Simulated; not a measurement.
Consider the ligand exchange at a Ge–C bond: `F[SiH](Cl)C#[C][GeH3]` + `CCN` → `CC[NH][GeH3]` + `C#C[SiH](F)Cl`.

Gas-phase electronic energies from the program, PBE0-D4/def2-TZVP geometries. CCSD(T)/CBS is the MP2 limit (def2-TZVPP, def2-QZVPP) plus CCSD(T) − MP2 in def2-TZVPP, frozen cores. Functionals use def2-TZVPP. For Ge outer-core shells are correlated without core-valence functions, which leaves a few kJ/mol of doubt a bond. Scalar relativity is left out up to krypton. Each species was taken in one conformer, which may not be the lowest.

```
         level  ΔE (eV)
    r2SCANh-D4     0.22
MP2/def2-QZVPP     0.20
```

**Question.** What does CCSD(T)/CBS give? (Best estimate.)

**Answer.** Computed: +0.20 eV. The listed levels differ from it by 0.02, 0.00 eV.

Largest T1 diagnostic among the species: 0.012.

The D4 term adds −0.03 eV with B3LYP and −0.02 eV with PBE0; it sums over pairs of atoms, weighted by their polarisabilities, and B3LYP, whose exchange is more repulsive, gets the larger term. Leaving LDA and LC-ωPBE aside and taking each functional with its dispersion term where it has one, the values, not all of them listed here, spread over 0.05 eV, from CAM-B3LYP-D4 to HSE06-D4. LDA lies −0.05 eV from PBE without D4.

B3LYP here is the variant with VWN-RPA as its local correlation; programs differ in this.

CCSD(T)/CBS has its own doubt, a few kJ/mol and more with outer-core shells, so smaller differences from it don't rank the levels.

Wall times of runs on species here (7 to 13 atoms): HSE06-D4/def2-TZVPP single point, 2.4 s on 2 threads; PBE0-D4/def2-TZVP vibrational analysis (4 runs), 47 s to 1.7 min each on 2 threads, plus one NVIDIA H100 GPU for 2 of the runs. The processor was AMD EPYC 7R13 (where recorded). Some hosts and some GPUs were shared with other jobs. The program was a development build.
